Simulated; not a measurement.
Molecule: CaCl2, net charge 0, triplet state. 
Structure (B3LYP-D3(BJ)/def2-TZVP minimum search):
```
Ca
Cl 1 2.6455
Cl 1 2.6455 2 60.89
```
Charge 0, spin multiplicity 3.

Computed values are from the program. Frozen core in correlated methods unless marked; unrestricted references for open shells; no spin-orbit coupling. Frozen are the shells of the preceding noble gas and the d and f shells that filled before the atom's block. The outer core of K, Ca and their heavier congeners is not correlated, a term that matters for these elements. Non-relativistic. CBS marks a two-point X^-3 extrapolation of the correlation energy; Hartree-Fock from the larger set. The bracket is a focal-point correction in the basis named.

```yaml
total_energy: -1596.3911 Eh at RI-MP2/CBS(def2-TZVPPD,def2-QZVPPD)+[CCSD(T)-MP2]/def2-TZVPPD
dipole_moment: 2.23 D at CCSD(T)/def2-SVPD
zero_point_energy: 1.0 kcal/mol at B3LYP-D3(BJ)/def2-TZVP, harmonic
highest_harmonic_wavenumber: 294 cm⁻¹ at B3LYP-D3(BJ)/def2-TZVP
T1 diagnostic: 0.013 at CCSD/def2-TZVPPD
```
